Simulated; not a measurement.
Q: All-electron atom: Bk9+ in [Hg] 5f6 6p2. All-electron calculation, Dirac Kohn-Sham, BLYP, spin-unpolarised, spherical densities, finite nucleus; open shells fill j = l - 1/2 first; Fermi nuclear charge, rms radius 5.82 fm (estimated from 0.836 A^(1/3) + 0.57 fm). Program: a radial shooting solver on a logarithmic mesh with Libxc functionals. Some entries of the table are withheld. Estimate them.

| orbital | occ. | eigenvalue (eV) | <r^2> (bohr^2) | <1/r> (bohr^-1) |
|---|---|---|---|---|
| 1s1/2 | 2 | -131842.4 | 0.0002249 | 135.0 |
| 2s1/2 | 2 | -25239.43 | 0.003282 | 34.58 |
| 2p1/2 | 2 | -24420.95 | 0.002229 | 34.61 |
| 2p3/2 | 4 | -19423.64 | 0.003387 | 24.24 |
| 3s1/2 | 2 | -6576.171 | 0.02127 | 12.50 |
| 3p1/2 | 2 | (1) | 0.01897 | 12.43 |
| 3p3/2 | 4 | (2) | 0.02503 | 9.678 |
| 3d3/2 | 4 | -4422.556 | 0.01865 | 9.582 |
| 3d5/2 | 6 | -4193.139 | 0.02024 | 9.059 |
| 4s1/2 | 2 | -1822.734 | 0.09750 | 5.368 |
| 4p1/2 | 2 | -1646.631 | 0.09647 | 5.263 |
| 4p3/2 | 4 | -1334.049 | 0.1227 | 4.320 |
| 4d3/2 | 4 | -1053.884 | 0.1204 | 4.145 |
| 4d5/2 | 6 | -997.4856 | 0.1285 | 3.961 |
| 4f5/2 | 6 | -628.4851 | 0.1184 | 3.715 |
| 4f7/2 | 8 | -613.1314 | 0.1222 | 3.646 |
| 5s1/2 | 2 | -513.8064 | 0.4035 | 2.426 |
| 5p1/2 | 2 | -442.2376 | 0.4318 | 2.317 |
| 5p3/2 | 4 | -362.9293 | 0.5473 | 1.962 |
| 5d3/2 | 4 | -257.1922 | (3) | 1.752 |
| 5d5/2 | 6 | -245.1623 | (4) | 1.682 |
| 6s1/2 | 2 | -173.6871 | 1.700 | 1.095 |
| 6p1/2 | 2 | -149.6728 | 1.960 | 1.011 |
| 6p3/2 | 0 | -132.1028 | 2.440 | 0.8828 |
| 5f5/2 | 6 | -127.9687 | 1.180 | 1.279 |
| 5f7/2 | 0 | -125.9937 | 1.218 | 1.256 |

A: 
(1) 3p1/2 eigenvalue (eV): -6195.056
(2) 3p3/2 eigenvalue (eV): -5027.692
(3) 5d3/2 <r^2> (bohr^2): 0.6616
(4) 5d5/2 <r^2> (bohr^2): 0.7064

Time and hardware: the run behind this took 0.18 s (wall time) on one thread (processor not recorded).
